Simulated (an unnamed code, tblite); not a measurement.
Removing and adding an electron: MoO2(CH3)2 (C2H6MoO2). The state is a singlet with charge 0. Geometry: r2SCAN-D4/def2-SVP. The unnamed code, gas phase; energy differences of separate SCF runs; the oxidised species was run as a doublet alone; the reduced species was run as a doublet alone.

Cartesian coordinates in Å:
```
Mo 0.570 0.396 0.381
O 1.522 -0.233 1.623
O 1.010 1.995 0.070
C -1.435 0.361 0.993
H -1.598 0.909 1.935
H -1.734 -0.692 1.144
H -2.059 0.819 0.205
C 0.897 -0.736 -1.353
H 0.227 -0.356 -2.147
H 0.663 -1.794 -1.140
H 1.937 -0.669 -1.711
```

In the def2 sets Mo takes a core potential; there is no spin–orbit coupling. The xTB rows come from tblite.

```
               level  −HOMO (eV)  vertical IE (eV)  −LUMO (eV)  vertical EA (eV)  HOMO–LUMO gap (eV)  IE − EA (eV)                       remarks
            GFN1-xTB       12.26             15.25        8.83              5.85                3.43          9.40                             –
            GFN2-xTB       11.35             14.37        8.23              5.02                3.12          9.35                             –
    PBE-D4/def2-TZVP        7.26             10.17        3.58                 –                3.69             –                             –
   PBE-D4/def2-TZVPD        7.28                 –        3.60              0.76                3.68             –  HOMO above zero (-1 doublet)
 r2SCAN-D4/def2-TZVP        7.56             10.31        3.51                 –                4.05             –                             –
r2SCAN-D4/def2-TZVPD        7.56                 –        3.51              0.82                4.05             –  HOMO above zero (-1 doublet)
   PBE0-D4/def2-TZVP        8.63             10.55        2.80                 –                5.83             –                             –
  PBE0-D4/def2-TZVPD        8.64                 –        2.81              1.08                5.82             –  HOMO above zero (-1 doublet)
```

   A HOMO above zero means that the electron is unbound at that level or that self-interaction error raises the level; the energy of removing that electron tells which. Raw xTB energy differences between charge states are shifted by several eV; the methods need an empirical correction for them.

Wall-clock times with 11 atoms in the input: PBE-D4/def2-TZVP single point in the unnamed code (2 runs), 1.9 to 4.1 s each on 4 threads; PBE-D4/def2-TZVPD single point in the unnamed code (2 runs), 2.7 to 6 s each on 4 threads; PBE0-D4/def2-TZVPD single point in the unnamed code (2 runs), 3.5 to 8.5 s each on 4 threads; r2SCAN-D4/def2-TZVP single point in the unnamed code (2 runs), 4.5 to 10 s each on 4 threads; PBE0-D4/def2-TZVP single point in the unnamed code (2 runs), 2.6 to 13 s each on 4 threads; r2SCAN-D4/def2-TZVPD single point in the unnamed code (2 runs), 5.5 to 11 s each on 4 threads. They ran on Arm Neoverse V2. Each time covers all that its run computed. The hosts were shared, so the times are rough. The unnamed code was a development build.
